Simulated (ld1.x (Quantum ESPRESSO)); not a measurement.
# Logarithmic derivatives: polonium, TM

ld1.x (Quantum ESPRESSO) 7.5 input, shortened:

```
&input
   title='Po', zed=84., rel=1, dft='PBE', iswitch=3,
   config='[Xe] 4f14 5d10 6s2 6p2'
 /
 &inputp
   pseudotype=2, tm=.true., lloc=1,
   nlcc=.false.
 /
2
6S  1  0   2.00   0.00  1.85  1.85  0.0
6P  2  1   2.00   0.00  2.25  2.25  0.0
 &test
   configts(1)='6s2 6p2'
 /
```

The phase is arctan(r·u′/u) with u = r·R(r), unwrapped; energies in Ry, scanned from -4 to 5 Ry. A pole is an energy at which the radial function vanishes at the test radius. The pseudo phase is shifted by a multiple of π to meet the all-electron one at the reference energy, and phase errors are pseudo minus all-electron; the curves can meet again beyond the range given. Levels narrower than the energy grid can be missing from the lists of poles.

```csv
channel,radius (bohr),reference energy (Ry),"poles, all-electron","poles, pseudo",unbroken range about the reference energy with phases within 0.05 rad,phase error 1 Ry above the reference energy (rad)
s,2.46,-2.50,-1.21,"-1.24, 4.77",below 1.0,-0.002
p,2.46,-1.55,0.78,0.67,below 2.5,-0.004
```

Phases in the p channel:

```
E (Ry)  all-electron  pseudo
 -4.00         1.254   1.251
 -3.76         1.229   1.226
 -3.52         1.198   1.195
 -3.28         1.159   1.156
 -3.04         1.107   1.104
 -2.80         1.036   1.032
 -2.56         0.931   0.927
 -2.32         0.767   0.763
 -2.08         0.496   0.493
 -1.84         0.063   0.061
 -1.60        -0.454  -0.454
 -1.36        -0.848  -0.849
 -1.12        -1.089  -1.091
 -0.88        -1.236  -1.239
 -0.64        -1.333  -1.337
 -0.40        -1.400  -1.405
 -0.16        -1.451  -1.457
  0.08        -1.490  -1.497
  0.32        -1.522  -1.531
  0.56        -1.549  -1.559
  0.80        -1.572  -1.584
  1.04        -1.593  -1.607
  1.28        -1.612  -1.629
  1.52        -1.631  -1.651
  1.76        -1.648  -1.673
  2.00        -1.666  -1.695
  2.24        -1.683  -1.720
  2.48        -1.702  -1.748
  2.72        -1.722  -1.781
  2.96        -1.743  -1.821
  3.20        -1.767  -1.873
  3.44        -1.795  -1.945
  3.68        -1.828  -2.051
  3.92        -1.869  -2.226
  4.16        -1.920  -2.541
  4.40        -1.989  -3.084
  4.64        -2.085  -3.676
  4.88        -2.228  -4.048
```

Run time: the run behind this took 1.6 s on one thread (processor not recorded).
